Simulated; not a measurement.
Species: C$_{3}$H$_{9}$S, charge 1, multiplicity 1. It need not be the lowest isomer of its formula. 
Coordinates optimised at B3LYP-D3(BJ)/def2-TZVP:
SMILES: [SH2+]CCC
```xyz
13

C     -2.4296     0.2316    -0.2236
C     -1.0249     0.4197     0.3536
C     -0.0132    -0.3343    -0.5000
S      1.6693    -0.1964     0.2680
H     -2.7208    -0.8194    -0.2237
H     -3.1500     0.7790     0.3826
H     -2.4948     0.6095    -1.2447
H     -0.7717     1.4826     0.3750
H     -0.9917     0.0527     1.3820
H      0.0607     0.0395    -1.5190
H     -0.1953    -1.4097    -0.5117
H      1.9078     1.1157     0.0463
H      2.4536    -0.6089    -0.7542
```
Charge +1, spin multiplicity 1.

Total electronic energies in hartree. Cores are frozen in the correlated levels unless marked. No spin-orbit coupling. Non-relativistic. CBS marks a two-point X^-3 extrapolation of the correlation energy; Hartree-Fock from the larger set. [CCSD(T)-MP2]/basis is that difference in the basis named.

| level | program | energy (Eh) |
|---|---|---|
| HF/6-31G* | unnamed code | -516.07911 |
| HF/cc-pV(T+d)Z | unnamed code | -516.17303 |
| BHLYP-D3(BJ)/def2-TZVPD | unnamed code + dftd3 | -517.62867 |
| B2PLYP-D4/def2-TZVPD | unnamed code + dftd4 | -517.44838 |
| MP2/cc-pVTZ | unnamed code | -516.87601 |
| SCS-MP2/STO-3G | unnamed code | -510.65685 |
| SCS-MP2/cc-pwCVTZ | unnamed code | -516.89976 |
| CCSD(T)/cc-pwCVTZ | unnamed code | -516.97580 |
| RI-MP2/CBS(cc-pV(T+d)Z,cc-pV(Q+d)Z)+[CCSD(T)-MP2]/cc-pV(T+d)Z | unnamed code | -517.0587 |

Totals of different functionals don't rank their quality; only differences between species are comparable.
